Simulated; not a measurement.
`C[SiH]([AlH2])CF` + H₂O → `C[SiH](O)CF` + `[AlH3]` at 700 K and 1 bar (formal hydrolysis of the Si–Al bond).

Gas-phase electronic energies from the program, PBE0-D4/def2-TZVP geometries. CCSD(T)/CBS is the MP2 limit (def2-TZVPP, def2-QZVPP) plus CCSD(T) − MP2 in def2-TZVPP, frozen cores. This one scheme is used for every species. One conformer a species, not always the lowest.

```tsv
species	CCSD(T)/CBS energy (Eh)	H − E (kJ/mol)	S (J/(mol·K))
`C[SiH]([AlH2])CF`	-711.78064	331.5	542.6
H₂O	-76.37941	80.5	218.4
`C[SiH](O)CF`	-544.41681	321.2	487.7
`[AlH3]`	-243.78045	80.2	251.4
```

H − E and S are ideal-gas, rigid-rotor, harmonic terms from PBE0-D4/def2-TZVP, for one conformer and one mirror image of each species. 1 Eh = 2625.50 kJ/mol, R = 8.31446 J/(mol·K).

Problem. By hand: ΔE, ΔH, ΔS and ΔG.

Solution. ΔE = (-544.41681) + (-243.78045) − (-711.78064) − (-76.37941) = -0.03721 Eh = -97.7 kJ/mol. Δ(H − E) = 321.2 + 80.2 − 331.5 − 80.5 = -10.6, so ΔH = -108.3 kJ/mol. ΔS = 487.7 + 251.4 − 542.6 − 218.4 = -21.9 J/(mol·K). ΔG = -108.3 − 700 × (-21.9)/1000 = -93.0 kJ/mol.

Problem. By hand: the equilibrium constant, and the temperature at which ΔG would vanish if ΔH and ΔS stayed fixed.

Solution. log₁₀ K = −ΔG/(RT ln 10) = 6.9. ΔG = 0 at ΔH/ΔS = 4945 K, far beyond where these terms or the molecules hold.

ΔH outweighs TΔS. A doubt of 5 kJ/mol in ΔE shifts log₁₀ K by 0.4 here. Other conformers and mirror images would add mixing entropy, several J/(mol·K) or more a flexible species. Modes under 60 cm⁻¹, often nearly free rotors, make the harmonic entropy too high. These are equilibria of isolated gas molecules and say nothing of rates. Largest T1 diagnostic: 0.012 (customary marks: 0.02 for closed shells, 0.045 for open ones).

Wall-clock times of runs on species here (3 to 13 atoms): PBE0-D4/def2-TZVPP single point (4 runs), 0.2 to 3.4 s each on 2 to 4 threads; PBE0-D4/def2-TZVP relaxation (4 runs), 0.8 to 34 s each on 2 to 4 threads; MP2/def2-QZVPP single point (2 runs), 26 to 27 s each on 4 threads; PBE0-D4/def2-TZVP vibrational analysis (4 runs), 0.8 s to 2.9 min each on 2 to 4 threads. They ran on Arm Neoverse V2 or Intel Xeon Platinum 8259CL (where recorded). Some hosts were shared with other jobs. The program was a development build.
